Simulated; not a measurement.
`[GeH3][CH]1BOB1` + `[OH][GeH3]` → `[GeH3][O][GeH3]` + `B1CBO1`  (ligand exchange at a Ge–C bond)

Calculated with an electronic-structure code (gas phase, PBE0-D4/def2-TZVP geometries, no zero-point term in ΔE). CCSD(T)/CBS adds triple-zeta CCSD(T) − MP2 to the extrapolated MP2 energy (def2 sets, frozen cores). DFT in def2-TZVPP. HSE06 is defined as in plane-wave codes. For Ge outer-core shells are correlated without core-valence functions, which leaves a few kJ/mol of doubt a bond. Scalar relativity is left out up to krypton.

```tsv
level	ΔE (kcal/mol)	difference from CCSD(T)/CBS
BLYP-D4	-6.1	-1.4
r2SCAN-D4	-5.4	-0.7
PBE0-D4	-4.0	0.7
HSE06-D4	-4.0	0.7
ωB97X-V	-6.3	-1.6
BLYP	-7.2	-2.5
r2SCAN0	-5.3	-0.6
HF/def2-TZVPP	-10.2	-5.5
SCS-MP2/def2-QZVPP	-6.0	-1.3
CCSD/CBS(def2)	-5.2	-0.5
CCSD(T)/CBS	-4.7	0
```

Largest T1 diagnostic among the species: 0.014.

In def2-TZVPP, CCSD(T) changes the Hartree–Fock value by +5.2 kcal/mol (the triples alone add +0.6 kcal/mol) and MP2 changes it by +5.8 kcal/mol. Leaving LDA and LC-ωPBE aside and taking each functional with its dispersion term where it has one, the values, not all of them listed here, spread over 3.8 kcal/mol, from BHLYP-D4 to revPBE-D4. LDA lies +1.0 kcal/mol from PBE without D4.

CCSD(T)/CBS has its own doubt, a few kJ/mol and more with outer-core shells, so smaller differences from it don't rank the levels.

Wall-clock times of runs on species here (6 to 11 atoms): revPBE-D4/def2-TZVPP single point (4 runs), 0.35 to 1.8 s each; PBE0-D4/def2-TZVPP single point (4 runs), 0.4 to 2.9 s each; MP2/def2-QZVPP single point (3 runs), 14 to 21 s each; PBE0-D4/def2-TZVP vibrational analysis (4 runs), 11 s to 1.8 min each. They ran on 2 to 4 threads of Arm Neoverse V1 or Intel Xeon 6975P-C. The hosts were shared, and the program was a development build.
